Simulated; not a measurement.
Consider the ligand exchange at the Si–O bond: `C=C[SiH2]O[SiH2]F` + CH₃NH₂ → `CN[SiH2]F` + `C=C[SiH2]O`.

Program: an electronic-structure code. Geometries: PBE0-D4/def2-TZVP. ΔE: electronic, gas phase. CCSD(T)/CBS adds triple-zeta CCSD(T) − MP2 to the extrapolated MP2 energy (def2 sets, frozen cores). This one scheme is used for every species. Functionals use def2-TZVPP. B3LYP here is the variant with VWN-RPA as its local correlation; programs differ in this. One conformer a species, not always the lowest.

| level | ΔE (kcal/mol) |
| --- | --- |
| LDA (SPW92) | 10.0 |
| B3LYP-D4 | 13.9 |
| RPA@PBE/def2-TZVPP | 14.1 |
| MP2/def2-TZVPP | 13.5 |

Question: What does CCSD(T)/CBS give? (Estimate.)

Answer: The calculation gave: +13.8 kcal/mol. The listed levels differ from it by -3.8, 0.1, 0.3, -0.3 kcal/mol.

Question: What do rigid-rotor, harmonic-oscillator terms from PBE0-D4/def2-TZVP frequencies (298.15 K, 1 bar) make of the CCSD(T)/CBS value? (An estimate is asked.)

Answer: The calculation gave: ΔZPE = -0.6 kcal/mol, ΔH = +13.0 kcal/mol, ΔS = -15 J/(mol·K), ΔG = +14.0 kcal/mol. Modes under 50 cm⁻¹ make the entropy rough.

Largest T1 diagnostic among the species: 0.012.

Leaving LDA and LC-ωPBE aside and taking each functional with its dispersion term where it has one, the values, not all of them listed here, spread over 4.0 kcal/mol, from revPBE-D4 to BHLYP-D4. LDA lies −1.2 kcal/mol from PBE without D4. At CCSD(T), def2-SVP lies −0.8 kcal/mol from the extrapolated value and def2-TZVPP −0.0 kcal/mol.

CCSD(T)/CBS has its own doubt, a few kJ/mol and more with outer-core shells, so smaller differences from it don't rank the levels.

Wall times of runs on species here (7 to 13 atoms): LC-wPBE/def2-TZVPP single point, 2.5 s on one NVIDIA H100 GPU, with 3 threads; PBE0-D4/def2-TZVP vibrational analysis (4 runs), 25 s to 4 min each on 2 to 3 threads, plus one NVIDIA H100 GPU for one of the runs. The processor was AMD EPYC 7R13 (where recorded). Some hosts and some GPUs were shared, and the program was a development build.
